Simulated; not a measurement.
`[SiH3]O[CH2][ZnH]` + H₂Se → `[SiH3][SeH]` + `O[CH2][ZnH]` at 298.15 K and 1 bar (ligand exchange at the Si–O bond).

Isolated molecules relaxed with PBE0-D4/def2-TZVP; ΔE leaves out vibrations. CCSD(T)/CBS adds triple-zeta CCSD(T) − MP2 to the extrapolated MP2 energy (def2 sets, frozen cores). For Se outer-core shells are correlated without core-valence functions, which leaves a few kJ/mol of doubt a bond. Scalar relativity is left out up to krypton. Each species was taken in one conformer, which may not be the lowest.

```csv
species,CCSD(T)/CBS energy (Eh),H − E (kJ/mol),S (J/(mol·K))
`[SiH3]O[CH2][ZnH]`,-2184.28160,184.4,353.0
H₂Se,-2401.89790,45.8,219.1
`[SiH3][SeH]`,-2692.20088,99.8,286.6
`O[CH2][ZnH]`,-1893.96502,138.6,295.4
```

H − E and S are ideal-gas, rigid-rotor, harmonic terms from PBE0-D4/def2-TZVP, for one conformer and one mirror image of each species. 1 Eh = 2625.50 kJ/mol, R = 8.31446 J/(mol·K).

Task: By hand: ΔE, ΔH, ΔS and ΔG.

Result: ΔE = (-2692.20088) + (-1893.96502) − (-2184.28160) − (-2401.89790) = 0.01360 Eh = 35.7 kJ/mol. Δ(H − E) = 99.8 + 138.6 − 184.4 − 45.8 = 8.2, so ΔH = 43.9 kJ/mol. ΔS = 286.6 + 295.4 − 353.0 − 219.1 = 9.9 J/(mol·K). ΔG = 43.9 − 298.15 × (9.9)/1000 = 40.9 kJ/mol.

Task: By hand: the equilibrium constant, and the temperature at which ΔG would vanish if ΔH and ΔS stayed fixed.

Result: log₁₀ K = −ΔG/(RT ln 10) = -7.2. ΔG = 0 at ΔH/ΔS = 4434 K, far beyond where these terms or the molecules hold.

The number of gas molecules stays the same, so ΔS is small and ΔH decides. A doubt of 5 kJ/mol in ΔE shifts log₁₀ K by 0.9 here. Other conformers and mirror images would add mixing entropy, several J/(mol·K) or more a flexible species. Modes under 60 cm⁻¹, often nearly free rotors, make the harmonic entropy too high. These are equilibria of isolated gas molecules and say nothing of rates. Largest T1 diagnostic: 0.014 (customary marks: 0.02 for closed shells, 0.045 for open ones).

Wall-clock times of runs on species here (3 to 10 atoms): PBE0-D4/def2-TZVP relaxation (4 runs), 3.7 to 26 s each; PBE0-D4/def2-TZVP vibrational analysis (4 runs), 4.5 s to 2.2 min each. They ran on 2 to 4 threads of various AMD EPYC and Arm Neoverse processors (where recorded). Some hosts were shared with other jobs. The program was a development build.
